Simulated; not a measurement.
Lr I, configuration [Rn] 5f14 7s2 7p1.

Method: Dirac Kohn-Sham, PBEsol, spin-unpolarised, spherical densities, point nucleus; open shells are shared between the two j in proportion to 2j + 1; computed with a radial shooting solver on a logarithmic mesh with Libxc functionals.

Energy parts (eV):
total: -1027956.41
kinetic: 1366947.19
electron-nucleus: -2755151.77
Hartree: 376207.83
exchange-correlation: -15959.66

Orbitals (lengths in bohr, moments of r in powers of bohr):
orbital      occ.  eigenvalue (eV)      <r^2>
1s1/2           2        -153802.5  0.0001857
2s1/2           2        -30046.34   0.002684
2p1/2           2        -29049.82   0.001798
2p3/2           4        -22207.05   0.002953
3s1/2           2        -7845.332    0.01752
3p1/2           2        -7397.542    0.01556
3p3/2           4        -5774.508    0.02157
3d3/2           4        -5108.434    0.01595
3d5/2           6        -4805.071    0.01751
4s1/2           2        -2125.313    0.07957
4p1/2           2        -1918.188    0.07833
4p3/2           4        -1471.657     0.1036
4d3/2           4        -1156.451     0.1001
4d5/2           6        -1078.890     0.1076
4f5/2           6        -663.4140    0.09575
4f7/2           8        -641.4902    0.09917
5s1/2           2        -499.0720     0.3203
5p1/2           2        -412.4569     0.3397
5p3/2           4        -293.5729     0.4502
5d3/2           4        -169.8872     0.5361
5d5/2           6        -152.5523     0.5807
6s1/2           2         -73.1235      1.539
6p1/2           2         -46.8611      1.905
6p3/2           4         -28.3108      2.840
5f5/2           6         -15.4180      1.161
5f7/2           8         -12.7646      1.255
7s1/2           2          -6.5586      12.54
7p1/2    0.333333          -2.7355      22.13
7p3/2    0.666667          -1.6406      34.63

The highest occupied level is 7p3/2 at -1.641 eV. The density falls to 0.001 e/bohr^3 at r = 5.25 bohr. Summed over all electrons, <r^2> = 103.0 bohr^2, which gives a Langevin (diamagnetic) susceptibility term of -81.6 x 10^-6 cm^3/mol.

Timing: the calculation behind this took 2.6 s of wall time on one thread (processor not recorded).
